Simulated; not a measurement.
Consider the formal exchange of groups at the Al–S bond: `[SH][Al]([SH])[Cl]` + CH₄ → `[CH3][Al]([SH])[Cl]` + H₂S.

Isolated molecules relaxed with PBE0-D4/def2-TZVP; ΔE leaves out vibrations. CCSD(T)/CBS adds triple-zeta CCSD(T) − MP2 to the extrapolated MP2 energy (def2 sets, frozen cores). This one scheme is used for every species. Functionals use def2-TZVPP. B3LYP here is the variant with VWN-RPA as its local correlation; programs differ in this. One conformer a species, not always the lowest.

`[SH][Al]([SH])[Cl]`:

```xyz
6

S    -1.397   -1.631    0.280
Al    0.001    0.000    0.000
S    -0.676    1.832   -0.936
Cl    1.986   -0.193    0.629
H    -0.458   -2.398    0.863
H     0.544    2.389   -0.835
```

CH₄:

```xyz
5

C     0.000    0.000    0.000
H    -0.820    0.126    0.706
H    -0.014   -1.016   -0.395
H     0.947    0.180    0.508
H    -0.113    0.710   -0.819
```

`[CH3][Al]([SH])[Cl]`:

```xyz
8

C    -1.350   -0.044    0.363
Al    0.455   -0.043   -0.328
S     2.167    0.484    0.909
Cl    0.845   -0.555   -2.329
H    -1.803   -1.034    0.256
H    -1.380    0.234    1.419
H    -1.976    0.657   -0.195
H     3.042    0.301   -0.095
```

H₂S:

Cartesian coordinates in Å:
```
S 0.088 -0.107 0.604
H -0.869 -0.450 -0.270
H 0.781 0.557 -0.334
```

```
        level  ΔE (kJ/mol)
      BLYP-D4        108.0
    r2SCAN-D4        112.6
       B2PLYP        109.7
     PBE-QIDH        112.3
         BLYP        105.2
        B3LYP        107.0
 HF/CBS(def2)        111.4
MP2/CBS(def2)        114.9
```

Problem. What does CCSD(T)/CBS give? (Estimate.)

Solution. The calculation gave: +110.1 kJ/mol. The listed levels differ from it by -2.1, 2.5, -0.4, 2.2, -4.9, -3.1, 1.3, 4.8 kJ/mol.

Largest T1 diagnostic among the species: 0.010.

Leaving LDA and LC-ωPBE aside and taking each functional with its dispersion term where it has one, the values, not all of them listed here, spread over 6.5 kJ/mol, from ωB97M-V to r2SCAN0-D4. LDA lies −3.4 kJ/mol from PBE without D4. From BLYP to BHLYP (50 % exact exchange), in def2-TZVPP and without D4, ΔE moves by +4.3 kJ/mol.

CCSD(T)/CBS has its own doubt, a few kJ/mol and more with outer-core shells, so smaller differences from it don't rank the levels.

Wall times of runs on species here (3 to 8 atoms): BLYP-D4/def2-TZVPP single point (4 runs), 0.2 to 2.5 s each; r2SCAN-D4/def2-TZVPP single point (4 runs), 0.45 to 7 s each; r2SCAN0-D4/def2-TZVPP single point (4 runs), 0.5 to 8 s each; wB97M-V/def2-TZVPP single point (4 runs), 0.7 to 16 s each; PBE0-D4/def2-TZVP relaxation (4 runs), 0.6 to 56 s each; PBE0-D4/def2-TZVP vibrational analysis (4 runs), 1.7 s to 2.3 min each. They ran on 2 threads (processor not recorded). The program was a development build.
